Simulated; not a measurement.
The numbers below are computed, except where a source is named.
Kinetic energies: the exact non-interacting value of the Kohn-Sham orbitals and orbital-free approximations, as 100 (|E| - |E exact|)/|E exact|, negative where the magnitude is too small. Species: Tm58+ [Ne] 3s1; Lr+ [Rn] 5f14 7s2; Be3+ 1s1; Cn [Rn] 5f14 6d10 7s2; In3+ [Kr] 4d10. Code: a radial shooting solver on a logarithmic mesh with Libxc functionals. Model: non-relativistic Kohn-Sham, exchange-only LDA, spin-polarised, spherical densities, point nucleus. Every spin shell is full or empty, so the densities are truly spherical. Functionals are evaluated on that one density, not self-consistently.

\begin{tabular}{lrrrrr}
functional & Tm58+ & Lr+ & Be3+ & Cn & In3+ \\ \hline
exact (hartree) & 9130.61 & 33540.2 & 7.82365 & 40918.2 & 5730.85 \\
Thomas-Fermi & -6.20 & -4.24 & -8.41 & -4.13 & -5.32 \\
von Weizsacker & -45.83 & -67.51 & 0.00 & -68.42 & -58.19 \\
TF + vW/9 & -0.18 & -0.63 & +2.70 & -0.62 & -0.68 \\
TF + vW/5 & +4.63 & +2.25 & +11.59 & +2.18 & +3.04 \\
LC94 & +0.49 & +0.04 & +2.20 & +0.04 & +0.07 \\
APBEK & +0.56 & +0.05 & +2.04 & +0.05 & +0.12 \\
revAPBEK & +0.86 & +0.17 & +2.94 & +0.16 & +0.30 \\
Perdew 92 & -0.17 & -0.63 & +2.72 & -0.62 & -0.67 \\
Thakkar & +0.11 & -0.84 & +2.40 & -0.87 & -0.57 \\
Pearson & -1.00 & -0.76 & -2.37 & -0.74 & -0.93 \\
PG1 & +22.12 & +11.25 & +55.18 & +10.89 & +15.19 \\
DePristo-Kress & +0.45 & -0.20 & +2.86 & -0.20 & -0.09 \\
Ernzerhof & +0.49 & -0.45 & +6.60 & -0.45 & -0.39 \\
\end{tabular}

Cost: 5 timed runs behind this needed 0.08 to 0.52 s of wall time each (median 0.26 s), on one thread (processor not recorded).
